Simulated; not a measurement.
Gas-phase electronic energies from the program, PBE0-D4/def2-TZVP geometries. CCSD(T)/CBS is the MP2 limit (def2-TZVPP, def2-QZVPP) plus CCSD(T) − MP2 in def2-TZVPP, frozen cores. Elements past krypton have def2 core potentials. For Ge, Sn outer-core shells are correlated without core-valence functions, which leaves a few kJ/mol of doubt a bond. Scalar relativity is left out up to krypton. Each species was taken in one conformer, which may not be the lowest.

Reaction (substitution at a C–Ge bond): `C[O][Ge]([CH3])([NH2])[Cl]` + `N[CH2][SnH3]` → `CN[CH2][SnH3]` + `C[O][GeH]([NH2])[Cl]`

```tsv
level	ΔE (kJ/mol)
HF/def2-TZVPP	66.9
MP2/CBS(def2)	82.0
```

Q: What does CCSD(T)/CBS give? (An estimate is asked.)

A: Computed: +78.0 kJ/mol. The listed levels differ from it by -11.1, 4.0 kJ/mol.

Largest T1 diagnostic among the species: 0.012.

In def2-TZVPP, CCSD(T) changes the Hartree–Fock value by +9.5 kJ/mol (the triples alone add +0.7 kJ/mol) and MP2 changes it by +13.6 kJ/mol. The D4 term adds +3.6 kJ/mol with B3LYP and +2.1 kJ/mol with PBE0; it sums over pairs of atoms, weighted by their polarisabilities, and B3LYP, whose exchange is more repulsive, gets the larger term.

B3LYP here is the variant with VWN-RPA as its local correlation; programs differ in this.

CCSD(T)/CBS has its own doubt, a few kJ/mol and more with outer-core shells, so smaller differences from it don't rank the levels.

Wall-clock times of runs on species here (10 to 14 atoms): PBE0-D4/def2-TZVPP single point (4 runs), 2.7 to 13 s each on 2 to 4 threads, plus one NVIDIA H100 GPU for one of the runs; PBE0-D4/def2-TZVP vibrational analysis, 2 min on 2 threads. They ran on various AMD EPYC and Arm Neoverse processors. The hosts and some GPUs were shared, so the times are rough. The program was a development build.
